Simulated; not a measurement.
Results at the PBE0-D4/def2-TZVP geometry: LUMO energy (PBE0/def2-TZVPP) -1.20 eV; HOMO–LUMO gap (ωB97M-V/def2-TZVPP) 11.08 eV; LUMO energy (ωB97M-V/def2-TZVPP) 0.80 eV.

(1) Which molecule gave them?
A. `B1CO1`
B. `[SeH]C1=NCO1`
C. `FB1OC1[SiH2]Cl`
D. `FB1OC[SiH]1Cl`

## Answers

(1) D. The others give `[SeH]C1=NCO1`: -0.46, 10.88, 1.52; `B1CO1`: -0.42, 12.11, 1.48; `FB1OC1[SiH2]Cl`: -0.49, 12.27, 1.40.

Wall-clock times of runs on species here: PBE0-D4/def2-TZVP relaxation (4 runs), 10 to 45 s each. They ran on 2 to 4 threads of Arm Neoverse V1. Shared hosts; development build.
